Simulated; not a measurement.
The actinium ion Ac2+, 87 electrons, occupied as [Hg] 6p5 7s2 (not the ground configuration). Method: Dirac Kohn-Sham, OLYP, spin-unpolarised, spherical densities, point nucleus; open shells are shared between the two j in proportion to 2j + 1; computed with a radial shooting solver on a logarithmic mesh with Libxc functionals.

Spin-orbit splittings of the eigenvalues, e(l+1/2) - e(l-1/2), with zeta = 2 splitting/(2l+1) and mean radii in bohr:

2p: occ. 6; splitting (eV) 3251; zeta (eV) 2167; <r> j=l-1/2 0.04832; <r> j=l+1/2 0.05814
3p: occ. 6; splitting (eV) 742.5; zeta (eV) 495.0; <r> j=l-1/2 0.1455; <r> j=l+1/2 0.1632
3d: occ. 10; splitting (eV) 153.3; zeta (eV) 61.31; <r> j=l-1/2 0.1410; <r> j=l+1/2 0.1463
4p: occ. 6; splitting (eV) 190.5; zeta (eV) 127.0; <r> j=l-1/2 0.3364; <r> j=l+1/2 0.3722
4d: occ. 10; splitting (eV) 35.34; zeta (eV) 14.13; <r> j=l-1/2 0.3707; <r> j=l+1/2 0.3816
4f: occ. 14; splitting (eV) 8.916; zeta (eV) 2.548; <r> j=l-1/2 0.3755; <r> j=l+1/2 0.3811
5p: occ. 6; splitting (eV) 42.87; zeta (eV) 28.58; <r> j=l-1/2 0.7469; <r> j=l+1/2 0.8267
5d: occ. 10; splitting (eV) 6.237; zeta (eV) 2.495; <r> j=l-1/2 0.9411; <r> j=l+1/2 0.9702
6p: occ. 5; splitting (eV) 7.371; zeta (eV) 4.914; <r> j=l-1/2 1.754; <r> j=l+1/2 1.958

The calculation behind this needed 0.16 s of wall time on one thread (processor not recorded).
